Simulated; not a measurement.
Reaction (ligand exchange at a Zn–N bond): `[NH2][Zn][CH2]O` + HI → `O[CH2][Zn][I]` + NH₃

Gas-phase electronic energies from the program, PBE0-D4/def2-TZVP geometries. CBS: MP2 limit from def2 TZ/QZ plus the TZ coupled-cluster correction, frozen cores. This one scheme is used for every species. DFT in def2-TZVPP. B3LYP here is the variant with VWN-RPA as its local correlation; programs differ in this. def2 core potentials past Kr. For I outer-core shells are correlated without core-valence functions, which leaves a few kJ/mol of doubt a bond. Scalar relativity is left out up to krypton. One conformer a species, not always the lowest.

| level | ΔE (kcal/mol) | difference from CCSD(T)/CBS |
| --- | --- | --- |
| B3LYP-D4 | -34.8 | 0.2 |
| r2SCANh-D4 | -35.8 | -0.8 |
| BHLYP-D4 | -37.3 | -2.3 |
| ωB97X-V | -33.7 | 1.3 |
| ωB97M-V | -34.2 | 0.8 |
| B3LYP | -34.6 | 0.4 |
| r2SCANh | -35.8 | -0.8 |
| SCS-MP2/def2-TZVPP | -32.4 | 2.6 |
| MP2/def2-QZVPP | -34.1 | 0.9 |
| SCS-MP2/def2-QZVPP | -33.8 | 1.2 |
| CCSD(T)/CBS | -35.0 | 0 |

Largest T1 diagnostic among the species: 0.014.

At CCSD(T), def2-SVP lies −0.9 kcal/mol from the extrapolated value and def2-TZVPP +2.7 kcal/mol. Leaving LDA and LC-ωPBE aside and taking each functional with its dispersion term where it has one, the values, not all of them listed here, spread over 4.3 kcal/mol, from BHLYP-D4 to CAM-B3LYP-D4. LDA lies +2.4 kcal/mol from PBE without D4. In def2-TZVPP, CCSD(T) changes the Hartree–Fock value by +8.4 kcal/mol (the triples alone add +0.6 kcal/mol) and MP2 changes it by +8.1 kcal/mol.

CCSD(T)/CBS has its own doubt, a few kJ/mol and more with outer-core shells, so smaller differences from it don't rank the levels.

Wall-clock times of runs on species here (2 to 9 atoms): CCSD(T)/def2-SVP single point (2 runs), 0.35 to 0.51 s each on 2 threads; BHLYP-D4/def2-TZVPP single point (4 runs), 0.35 to 2.5 s each on 2 to 4 threads; wB97X-V/def2-TZVPP single point (4 runs), 0.9 to 6 s each on 2 to 4 threads; PBE0-D4/def2-TZVP vibrational analysis (4 runs), 3.6 to 83 s each on 2 to 4 threads. They ran on various AMD EPYC, Arm Neoverse and Intel Xeon processors (where recorded). Some hosts were shared with other jobs. The program was a development build.
